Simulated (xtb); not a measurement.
xtb input (GFN2-xTB):

```bash
xtb mol.xyz --gfn 2 --sp --chrg 1 --uhf 0
```
mol.xyz:
```
3

Sc    -0.79306753    -0.57556806    -0.60354645
I     -0.01484598     1.77770537    -1.24102300
I      0.32908028    -1.54965011     1.48016405
```

Output:

```
           -------------------------------------------------
          |                Calculation Setup                |
           -------------------------------------------------

           -------------------------------------------------
          |                 G F N 2 - x T B                 |
           -------------------------------------------------

        Reference                      10.1021/acs.jctc.8b01176
      * Hamiltonian:
        H0-scaling (s, p, d)           1.850000    2.230000    2.230000
        zeta-weighting                 0.500000
      * Dispersion:
        s8                             2.700000
        a1                             0.520000
        a2                             5.000000
        s9                             5.000000
      * Repulsion:
        kExp                           1.500000    1.000000
        rExp                           1.000000
      * Coulomb:
        alpha                          2.000000
        third order                    shell-resolved
        anisotropic                    true
        a3                             3.000000
        a5                             4.000000
        cn-shift                       1.200000
        cn-exp                         4.000000
        max-rad                        5.000000

          ...................................................
          :                      SETUP                      :
          :.................................................:
          :  # basis functions                  30          :
          :  # atomic orbitals                  27          :
          :  # shells                            9          :
          :  # electrons                        16          :
          :  max. iterations                   250          :
          :  Hamiltonian                  GFN2-xTB          :
          :  restarted?                      false          :
          :  GBSA solvation                  false          :
          :  PC potential                    false          :
          :  electronic temp.          300.0000000     K    :
          :  accuracy                    1.0000000          :
          :  -> integral cutoff          0.2500000E+02      :
          :  -> integral neglect         0.1000000E-07      :
          :  -> SCF convergence          0.1000000E-05 Eh   :
          :  -> wf. convergence          0.1000000E-03 e    :
          :  Broyden damping             0.4000000          :
          :  net charge                          1          :
          :  unpaired electrons                  0          :
          ...................................................

 iter      E             dE          RMSdq      gap      omega  full diag
   1     -2.4809485 -0.248095E+01  0.385E+01    0.01       0.0  T
   2     -6.8067656 -0.432582E+01  0.308E+01   11.00       1.0  T
   3     -7.5662066 -0.759441E+00  0.171E+01    9.21       1.0  T
   4     -7.8018563 -0.235650E+00  0.169E+01    7.88       1.0  T
   5     -7.8137896 -0.119333E-01  0.151E+01    7.94       1.0  T
   6     -7.9606223 -0.146833E+00  0.127E+01    6.96       1.0  T
   7     -8.3214844 -0.360862E+00  0.422E+00    1.49       1.0  T
   8     -8.3157227  0.576172E-02  0.460E+00    1.37       1.0  T
   9     -8.2997811  0.159415E-01  0.384E+00    1.09       1.0  T
  10     -8.2050892  0.946919E-01  0.949E+00    4.54       1.0  T
  11     -8.3290277 -0.123939E+00  0.225E+00    2.46       1.0  T
  12     -8.3258032  0.322453E-02  0.220E+00    1.49       1.0  T
  13     -8.3289218 -0.311860E-02  0.159E+00    1.59       1.0  T
  14     -8.3338795 -0.495769E-02  0.125E-01    1.99       1.0  T
  15     -8.3338220  0.575047E-04  0.200E-01    1.96       1.0  T
  16     -8.3339000 -0.780489E-04  0.631E-02    2.02       1.0  T
  17     -8.3338998  0.234789E-06  0.480E-02    2.02       1.2  T
  18     -8.3338998 -0.192482E-07  0.281E-02    2.02       2.1  T
  19     -8.3338999 -0.146286E-06  0.183E-02    2.02       3.1  T
  20     -8.3339002 -0.233362E-06  0.149E-03    2.02      38.7  T
  21     -8.3339002 -0.620899E-09  0.115E-03    2.02      50.1  T
  22     -8.3339002 -0.165473E-08  0.328E-04    2.02     176.2  T
  23     -8.3339002 -0.176431E-09  0.618E-05    2.02     934.4  T

   *** convergence criteria satisfied after 23 iterations ***

         #    Occupation            Energy/Eh            Energy/eV
      -------------------------------------------------------------
         1        2.0000           -1.0147117             -27.6117
         2        2.0000           -1.0001293             -27.2149
         3        2.0000           -0.7392893             -20.1171
         4        2.0000           -0.6806547             -18.5216
         5        2.0000           -0.6700023             -18.2317
         6        2.0000           -0.6683827             -18.1876
         7        2.0000           -0.6424667             -17.4824
         8        2.0000           -0.6414065             -17.4536 (HOMO)
         9                         -0.5672581             -15.4359 (LUMO)
        10                         -0.5639892             -15.3469
        11                         -0.5633230             -15.3288
        12                         -0.5582989             -15.1921
        13                         -0.5580696             -15.1858
       ...                                ...                  ...
        27                          1.0111718              27.5154
      -------------------------------------------------------------
                  HL-Gap            0.0741484 Eh            2.0177 eV
             Fermi-level           -0.6043323 Eh          -16.4447 eV

 SCC (total)                   0 d,  0 h,  0 min,  0.004 sec
 SCC setup                      ...        0 min,  0.000 sec (  1.630%)
 Dispersion                     ...        0 min,  0.000 sec (  0.418%)
 classical contributions        ...        0 min,  0.000 sec (  0.277%)
 integral evaluation            ...        0 min,  0.001 sec ( 16.509%)
 iterations                     ...        0 min,  0.002 sec ( 62.668%)
 molecular gradient             ...        0 min,  0.001 sec ( 17.253%)
 printout                       ...        0 min,  0.000 sec (  1.072%)

         :::::::::::::::::::::::::::::::::::::::::::::::::::::
         ::                     SUMMARY                     ::
         :::::::::::::::::::::::::::::::::::::::::::::::::::::
         :: total energy              -8.272294604581 Eh    ::
         :: gradient norm              0.088539773190 Eh/a0 ::
         :: HOMO-LUMO gap              2.017680797237 eV    ::
         ::.................................................::
         :: SCC energy                -8.333900159837 Eh    ::
         :: -> isotropic ES            0.156355998094 Eh    ::
         :: -> anisotropic ES          0.008833848225 Eh    ::
         :: -> anisotropic XC         -0.042767900721 Eh    ::
         :: -> dispersion             -0.002779958459 Eh    ::
         :: repulsion energy           0.061605555256 Eh    ::
         :: add. restraining           0.000000000000 Eh    ::
         :: total charge               1.000000000000 e     ::
         :::::::::::::::::::::::::::::::::::::::::::::::::::::

           -------------------------------------------------
          |                Property Printout                |
           -------------------------------------------------

    * Orbital Energies and Occupations

         #    Occupation            Energy/Eh            Energy/eV
      -------------------------------------------------------------
         1        2.0000           -1.0147117             -27.6117
         2        2.0000           -1.0001293             -27.2149
         3        2.0000           -0.7392893             -20.1171
Note: The following floating-point exceptions are signalling: IEEE_DENORMAL
normal termination of xtb
         4        2.0000           -0.6806547             -18.5216
         5        2.0000           -0.6700023             -18.2317
         6        2.0000           -0.6683827             -18.1876
         7        2.0000           -0.6424667             -17.4824
         8        2.0000           -0.6414065             -17.4536 (HOMO)
         9                         -0.5672581             -15.4359 (LUMO)
        10                         -0.5639892             -15.3469
        11                         -0.5633230             -15.3288
        12                         -0.5582989             -15.1921
        13                         -0.5580696             -15.1858
        14                         -0.4718536             -12.8398
        15                         -0.3058510              -8.3226
        16                         -0.2367027              -6.4410
        17                         -0.2322311              -6.3193
        18                         -0.2233674              -6.0781
        19                         -0.2232919              -6.0761
       ...                                ...                  ...
        27                          1.0111718              27.5154
      -------------------------------------------------------------
                  HL-Gap            0.0741484 Eh            2.0177 eV
             Fermi-level           -0.6043323 Eh          -16.4447 eV

     #   Z          covCN         q      C6AA      α(0)
     1  21 Sc       1.601     0.793   269.249    34.873
     2  53 I        0.809     0.104   364.071    32.939
     3  53 I        0.809     0.104   364.071    32.939

 Mol. C6AA /au·bohr⁶  :       2942.525336
 Mol. C8AA /au·bohr⁸  :     302535.891149
 Mol. α(0) /au        :        100.751517

Wiberg/Mayer (AO) data.
largest (>0.10) Wiberg bond orders for each atom

 ---------------------------------------------------------------------------
     #   Z sym  total        # sym  WBO       # sym  WBO       # sym  WBO
 ---------------------------------------------------------------------------
     1  21 Sc   3.017 --     2 I    1.508     3 I    1.508
     2  53 I    1.661 --     1 Sc   1.508     3 I    0.152
     3  53 I    1.661 --     1 Sc   1.508     2 I    0.152
 ---------------------------------------------------------------------------

Topologies differ in total number of bonds
Writing topology from bond orders to xtbtopo.mol

molecular dipole:
                 x           y           z       tot (Debye)
 q only:       -1.127      -0.818      -0.857
   full:       -2.906      -2.109      -2.211      10.717
molecular quadrupole (traceless):
                xx          xy          yy          xz          yz          zz
 q only:       -0.883       1.641       0.879       2.313      -1.022       0.003
  q+dip:        7.489       5.456      -5.618       3.723      11.808      -1.871
   full:        9.999       5.123      -7.707       2.366      15.416      -2.293

           -------------------------------------------------
          | TOTAL ENERGY               -8.272294604581 Eh   |
          | GRADIENT NORM               0.088539773190 Eh/α |
          | HOMO-LUMO GAP               2.017680797237 eV   |
           -------------------------------------------------

------------------------------------------------------------------------
------------------------------------------------------------------------
 total:
 SCF:
```
